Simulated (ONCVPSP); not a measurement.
**Building the ONCV potential for aluminium (Al) (BLYP, scalar-relativistic).**

| Property | Result |
| --- | --- |
| Element | aluminium |
| Generator | ONCVPSP 4.0.1 |
| Type | optimised norm-conserving Vanderbilt (ONCV) |
| Functional | BLYP |
| Relativity | scalar-relativistic |
| Frozen core | [Ne] |
| Valence charge | 3 |
| Reference configuration | 3s2 3p1 |
| Partial waves | 3s: rc 2.00 bohr, ncon 3, nbas 6, qcut 2.9 1/bohr, 2 projectors, debl 2.7 Ha; 3p: rc 1.90 bohr, ncon 3, nbas 7, qcut 4.5 1/bohr, 3 projectors, debl 2.7 Ha |
| Local potential | polynomial inside 1.50 bohr (lpopt 5, dvloc0 0 Ha) |
| Core correction | Teter function, fcfact 5.75, rcfact 1.4 |

All-electron outer shells of the reference configuration (BLYP, scalar-relativistic, ld1.x):

```json
{"shell": "2s", "level (eV)": "-107.94", "outermost node (bohr)": "0.16", "outermost maximum (bohr)": "0.50"}
{"shell": "2p", "level (eV)": "-69.61", "outermost node (bohr)": "–", "outermost maximum (bohr)": "0.43"}
{"shell": "3s", "level (eV)": "-7.63", "outermost node (bohr)": "0.80", "outermost maximum (bohr)": "2.06"}
{"shell": "3p", "level (eV)": "-2.56", "outermost node (bohr)": "0.82", "outermost maximum (bohr)": "2.64"}
```

Calculated quality:

```json
{"Cutoffs needed": "6.6 Ha and 21 Ha (the cutoffs (Ha) at which the residual kinetic energy of the hardest occupied pseudo-wave falls to 1 and 0.1 mHa per electron) The cutoffs count occupied waves only; projector 3 of the p channel, the hardest unoccupied one, needs 76 Ha at the loose tolerance.", "Ghost test": "no bound ghost flagged; GHOST(+) flagged for s at 122.5 eV", "Largest excitation error": "-3.8 meV (all-electron minus pseudo) for 3s1 3p0, out of 4 test configurations", "rms error of d²Exc/dni dnj": "3.45 mHa without and 0.51 mHa with the model core"}
```

Generation and tests took about 2.9 s on one core of a shared server CPU.
